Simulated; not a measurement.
The cluster Ge3C2 (the lowest singlet isomer of a short search). Charge 0, multiplicity 1. Geometry PBE-D4/def2-SVP, basis def2-TZVP.

```xyz
5

Ge   -2.258   -0.119   -0.800
Ge    2.342    0.113    0.742
Ge   -0.568    0.129    1.215
C     0.881   -0.028   -0.350
C    -0.396   -0.096   -0.807
```

```
run  HOMO (eV)  LUMO (eV)
  A      -4.58      -3.55
  B      -5.25      -2.78
  C      -4.52      -3.33
  D      -4.78      -3.54
  E      -5.03      -3.24
```

The structure comes from a short search, and lower isomers may exist.

Task: The runs used B97M-V, PBE, PBE0, r2SCAN, r2SCANh. Estimate which is which.

Result: A PBE (0 % exact exchange); B PBE0 (25 % exact exchange); C B97M-V (0 % exact exchange); D r2SCAN (0 % exact exchange); E r2SCANh (10 % exact exchange). Exact exchange lowers occupied and raises empty levels; among semilocal functionals meta-GGAs tend to open the gap a little, and such runs are hard to tell apart. The gap grows from 1.03 eV (PBE) to 2.47 eV (PBE0).

Cost: 5 timed runs behind this (inputs of 5 atoms) took 2.7 to 8.5 s of wall time each (median 6.5 s), on 4 threads of Intel Xeon at 2.7 GHz. The hosts were shared with other jobs. The program was a development build.
